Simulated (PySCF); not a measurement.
Compound: W(SbH3)(CO)5, C5H3O5SbW (singlet state).
Geometry (PBE0-D3(BJ)/def2-SVP, Å), atoms numbered from 1 in this order:
```xyz
15
C5H3O5SbW angstrom
W      0.004   -0.001   -0.560
Sb    -0.010   -0.012    2.219
H      1.355   -0.534    3.088
H     -1.148   -0.944    3.072
H     -0.253    1.427    3.092
C      0.017    0.003   -2.567
O      0.023    0.006   -3.715
C      2.067   -0.007   -0.552
O      3.212   -0.011   -0.559
C     -2.058    0.001   -0.579
O     -3.203    0.002   -0.604
C      0.000    2.061   -0.560
O     -0.009    3.206   -0.570
C     -0.009   -2.063   -0.570
O     -0.021   -3.209   -0.590
```

The calculation used PBE0-D3(BJ)/def2-SVP geometry optimisation, gas phase, def2 core potentials past Kr (PySCF).

(1) Which atoms are bound to W1, and at what distances?

(2) List the angles at W1.

(3) What is the shape at W1?

(4) Which atoms are bound to Sb2, and at what distances?

(5) List the angles at Sb2.

(6) Describe the arrangement about Sb2 in numbers.

(7) What are the other bond lengths?

(8) Give some angles away from the centre.

Answers

(1) 6 atoms: C6 2.007 Å, C14 2.062 Å, C12 2.062 Å, C10 2.062 Å, C8 2.063 Å, Sb2 2.779 Å. The nearest atom not counted as bound is O7, at 3.16 Å.

(2) 
```json
{"angle": "Sb2–W1–C6", "degrees": "179.9", "distance of the outer atoms (Å)": "4.79"}
{"angle": "C8–W1–C10", "degrees": "179.7", "distance of the outer atoms (Å)": "4.12"}
{"angle": "C12–W1–C14", "degrees": "179.4", "distance of the outer atoms (Å)": "4.12"}
{"angle": "C8–W1–C12", "degrees": "90.3", "distance of the outer atoms (Å)": "2.92"}
{"angle": "Sb2–W1–C10", "degrees": "90.2", "distance of the outer atoms (Å)": "3.47"}
{"angle": "Sb2–W1–C12", "degrees": "90.2", "distance of the outer atoms (Å)": "3.47"}
{"angle": "C8–W1–C14", "degrees": "90.2", "distance of the outer atoms (Å)": "2.92"}
{"angle": "Sb2–W1–C8", "degrees": "90.1", "distance of the outer atoms (Å)": "3.46"}
{"angle": "Sb2–W1–C14", "degrees": "90.1", "distance of the outer atoms (Å)": "3.46"}
{"angle": "C6–W1–C12", "degrees": "89.9", "distance of the outer atoms (Å)": "2.87"}
{"angle": "C6–W1–C8", "degrees": "89.9", "distance of the outer atoms (Å)": "2.87"}
{"angle": "C6–W1–C14", "degrees": "89.9", "distance of the outer atoms (Å)": "2.87"}
{"angle": "C6–W1–C10", "degrees": "89.8", "distance of the outer atoms (Å)": "2.87"}
{"angle": "C10–W1–C12", "degrees": "89.8", "distance of the outer atoms (Å)": "2.91"}
{"angle": "C10–W1–C14", "degrees": "89.7", "distance of the outer atoms (Å)": "2.91"}
```

(3) Octahedral: the three widest angles are 179.9°, 179.7° and 179.4°, the others run from 89.7° to 90.3°. The W–C distances aren't all alike: 2.007 to 2.063 Å.

(4) 4 atoms: H5 1.700 Å, H3 1.700 Å, H4 1.700 Å, W1 2.779 Å. The nearest atom not counted as bound is C14, at 3.46 Å (others tie with it).

(5) 
```csv
angle,degrees,distance of the outer atoms (Å)
W1–Sb2–H5,120.7,3.93
W1–Sb2–H3,120.5,3.93
W1–Sb2–H4,120.5,3.93
H3–Sb2–H5,96.4,2.54
H3–Sb2–H4,96.4,2.54
H4–Sb2–H5,96.4,2.53
```

(6) Angles from 96.4° to 120.7°; τ4 = (360° − α − β)/141° = 0.84 with α and β the two widest (0 for a square, 1 for a tetrahedron).

(7) C6–O7 1.148 Å; C8–O9 and 3 like bonds 1.145 Å. (A selection.)

(8) W1–C6–O7 180.0°, W1–C8–O9 179.5°.

Point group: near Cs, missed by 0.26 Å at most; the miss may be what the optimiser left on a soft mode. Charge 0, singlet. PBE0-D3(BJ)/def2-SVP frequencies: not computed here.

Cost: the PBE0-D3(BJ)/def2-SVP geometry optimisation behind this (15 atoms in its input) took 8.5 min of wall time on one thread of Arm Neoverse N1, with a peak memory of 1.2 GiB. The host was shared with other jobs.
